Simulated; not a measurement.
Consider the cleavage of the Si–P bond: `[SiH3]P[SiH3]` + `OB(Cl)CF` → `FCB(Cl)O[SiH3]` + `[SiH3]P`.

Gas-phase electronic energies from the program, PBE0-D4/def2-TZVP geometries. CCSD(T)/CBS is the MP2 limit (def2-TZVPP, def2-QZVPP) plus CCSD(T) − MP2 in def2-TZVPP, frozen cores. This one scheme is used for every species. Functionals use def2-TZVPP. One conformer a species, not always the lowest.

Problem. Is it downhill or uphill in electronic energy at CCSD(T)/CBS, and by how much? (Best estimate.)

Solution. The program gave: Downhill: ΔE = -71.0 kJ/mol.

Problem. What do these levels give: PBE-D4, ωB97X-V, B2PLYP, PBE0, HF/CBS(def2), MP2/CBS(def2)? (Best estimate.)

Solution. The calculation gave: PBE-D4 -49.8, ωB97X-V -70.5, B2PLYP -76.5, PBE0 -56.7, HF/CBS(def2) -100.1, MP2/CBS(def2) -70.9 kJ/mol.

Largest T1 diagnostic among the species: 0.013.

From PBE to PBE0 (25 % exact exchange), in def2-TZVPP and without D4, ΔE moves by −5.3 kJ/mol. In def2-TZVPP, CCSD(T) changes the Hartree–Fock value by +26.1 kJ/mol (the triples alone add +4.2 kJ/mol) and MP2 changes it by +26.2 kJ/mol.

Wall times of runs on species here (7 to 11 atoms): PBE-D4/def2-TZVPP single point (4 runs), 2.2 to 4.6 s each on 2 to 4 threads; PBE0-D4/def2-TZVP vibrational analysis (3 runs), 87 s to 3 min each on 2 threads. The processor was Arm Neoverse V2 (where recorded). Some hosts were shared with other jobs. The program was a development build.
